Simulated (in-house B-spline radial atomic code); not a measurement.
The outermost shell (largest non-relativistic mean radius) with and without relativity; Dirac values are averaged over j. Computed with an all-electron radial atomic-structure program (B-spline basis): non-relativistic Hartree-Fock and Dirac-Hartree-Fock, averages of the configuration (point nuclei without relativity, finite nuclei with it).

For ions that NIST doesn't list, the configuration is carried over from the isoelectronic series.

```csv
ion,configuration,outermost shell,radius non-relativistic (bohr),radius Dirac (bohr),radius change (%),level non-relativistic (eV),level Dirac (eV),spin-orbit splitting (eV)
C3+,[He] 2s1,2s,1.28,1.2793,-0.052441,-64.355,-64.385,-
Ca3+,[Ne] 3s2 3p5,3p,1.2128,1.2113,-0.12402,-67.993,-68.017,0.44444
Nb3+,[Kr] 4d2,4d,1.6983,1.7147,0.96946,-36.851,-36.359,0.1974
Dy3+,[Xe] 4f9,?,?,?,?,?,?,?
Ho3+,[Xe] 4f10,5p,1.5113,1.4662,-2.9896,-59.390,-61.268,5.8103
W3+,[Xe] 4f14 5d3,5d,1.7219,1.7522,1.7552,-37.783,-36.609,0.81743
Po3+,[Xe] 4f14 5d10 6s2 6p1,6p,2.4712,2.3824,-3.5938,-33.632,-34.542,3.5354
U3+,[Rn] 5f3,?,?,?,?,?,?,?
Pu3+,[Rn] 5f5,?,?,?,?,?,?,?
Ts3+,[Rn] 5f14 6d10 7s2 7p2,7p,2.617,2.4158,-7.6884,-32.758,-35.476,11.444
```

Question: Fill in the row of Dy3+.

Answer: outermost shell: 5p; radius non-relativistic (bohr): 1.5329; radius Dirac (bohr): 1.4897; radius change (%): -2.8222; level non-relativistic (eV): -58.563; level Dirac (eV): -60.281; spin-orbit splitting (eV): 5.4471.

Question: Fill in the row of U3+.

Answer: outermost shell: 6p; radius non-relativistic (bohr): 1.872; radius Dirac (bohr): 1.779; radius change (%): -4.9665; level non-relativistic (eV): -48.921; level Dirac (eV): -51.801; spin-orbit splitting (eV): 10.004.

Question: Fill in the row of Pu3+.

Answer: outermost shell: 6p; radius non-relativistic (bohr): 1.809; radius Dirac (bohr): 1.7065; radius change (%): -5.6665; level non-relativistic (eV): -50.763; level Dirac (eV): -54.447; spin-orbit splitting (eV): 11.626.

Cost: 20 timed runs behind this took 0.02 to 2.4 s of wall time each (median 0.25 s), on one thread (processor not recorded).
